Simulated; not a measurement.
One start relaxed at several levels (unnamed code in def2-TZVP; the program runs unrestricted): [disilylmethane]+, multiplicity 4.

```xyz
11

Si     1.4543     0.7488     0.0057
C      0.2254    -0.7270    -0.1285
Si    -1.6049    -0.2356     0.0896
H      2.8073     0.2363    -0.1318
H      1.2073     1.7294    -1.0282
H      1.2944     1.3366     1.3317
H      0.4767    -1.4803     0.6139
H      0.3540    -1.2152    -1.1079
H     -1.9461     0.7055    -0.9369
H     -1.8377     0.3479     1.3653
H     -2.4307    -1.4463    -0.0730
```
Charge +1, spin multiplicity 4.

Bonds are judged by distance (1.2 times the sum of covalent radii, 1.32 for bridging hydrogen, 1.5 where pieces are held stiffly; atoms across a flat four-ring of two O, N, S or halogen bridges, and doubly bridged s-block atoms, are not joined).

The multiplicity alone is fixed; the levels may sit in different spatial states.

| level | first stationary point | lowering from it (kcal/mol) | final structure | point group | C–Si bonds (Å) | C–H bonds (Å) | Si–H bonds (Å) | lowest mode (cm⁻¹) | rough cost (core-s, shared machine) |
|---|---|---|---|---|---|---|---|---|---|
| PBE | minimum of the loosely bound pieces | 0.0 | complex of CH7Si2 + H (closest contact H···H 2.4 Å, total charge +1) | C1 | 1.945 to 2.002 | 1.097 to 1.102 | 1.481 to 1.523 | 51 | 300 |
| r2SCAN | minimum of the loosely bound pieces | 0.0 | complex of CH7Si2 + H (closest contact H···H 2.1 Å, total charge +1) | C1 | 1.944 to 2.009 | 1.090 to 1.096 | 1.471 to 1.507 | 66 | 700 |
| B3LYP (VWN5) | minimum of the loosely bound pieces | 0.0 | complex of CH7Si2 + H (closest contact H···H 2.4 Å, total charge +1) | C1 | 1.962 to 2.026 | 1.089 to 1.093 | 1.468 to 1.500 | 54 | 500 |
| PBE0 | minimum of the loosely bound pieces | 0.0 | complex of CH7Si2 + H (closest contact H···H 2.5 Å, total charge +1) | C1 | 1.951 to 2.008 | 1.090 to 1.093 | 1.472 to 1.505 | 44 | 600 |

Which piece holds the charge and spin is not read from the run. Distances between the pieces and their soft modes are only loosely converged.
PBE: At this level the state lies 90.6 kcal/mol above the end found at multiplicity 2.
PBE: At the end point <S²> = 3.75.
r2SCAN, PBE0: At this level the state lies 91.5 kcal/mol above the end found at multiplicity 2.
r2SCAN, B3LYP (VWN5), PBE0: At the end point <S²> = 3.76.
B3LYP (VWN5): At this level the state lies 94.6 kcal/mol above the end found at multiplicity 2.
